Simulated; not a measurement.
Md5+, 96 electrons, occupied as [Rn] 5f10.

All-electron calculation, scalar-relativistic Kohn-Sham, LDA (Slater exchange, VWN5 correlation), spin-polarised, spherical densities, finite nucleus; open shells are filled with parallel spins first (spin-orbit coupling, left out, can overturn this in heavy ions); Fermi nuclear charge, rms radius 5.89 fm (estimated from 0.836 A^(1/3) + 0.57 fm). Program: a radial shooting solver on a logarithmic mesh with Libxc functionals.

Energy parts (hartree):
total: -35585.8588
kinetic: 43707.8892
electron-nucleus: -91586.2702
Hartree: 12834.0626
exchange-correlation: -541.5404

Orbitals (lengths in bohr, moments of r in powers of bohr; <r^-3> diverges for s and p1/2):
orbital  occ.  eigenvalue (hartree)  <r^-3>
1s up       1             -5371.803       -
1s down     1             -5371.803       -
2s up       1             -1044.435       -
2s down     1             -1044.433       -
2p up       3             -836.5119   71400
2p down     3             -836.5103   71400
3s up       1             -273.2033       -
3s down     1             -273.1790       -
3p up       3             -216.6889   17970
3p down     3             -216.6632   17970
3d up       5             -174.4778    1816
3d down     5             -174.4567    1816
4s up       1             -75.03235       -
4s down     1             -75.01450       -
4p up       3             -56.63939    4965
4p down     3             -56.62276    4965
4d up       5             -40.56834   465.5
4d down     5             -40.54996   465.5
4f up       7             -24.41373   107.7
4f down     7             -24.38835   107.7
5s up       1             -19.29845       -
5s down     1             -19.22555       -
5p up       3             -13.34911    1306
5p down     3             -13.26090    1312
5d up       5              -7.78752   104.0
5d down     5              -7.69024   104.3
5f up       7              -2.66343   14.39
5f down     3              -2.57093   14.26
6s up       1              -4.64151       -
6s down     1              -4.56457       -
6p up       3              -3.13308   237.6
6p down     3              -3.07858   231.4
6d up       0              -1.80443   13.01
6d down     0              -1.77658   12.49
7s up       0              -1.67508       -
7s down     0              -1.66039       -

The highest occupied level is 5f down at -69.958 eV. Spin moment in Bohr magnetons: 4.

Timing: the run behind this needed 0.35 s of wall time on one thread (processor not recorded).
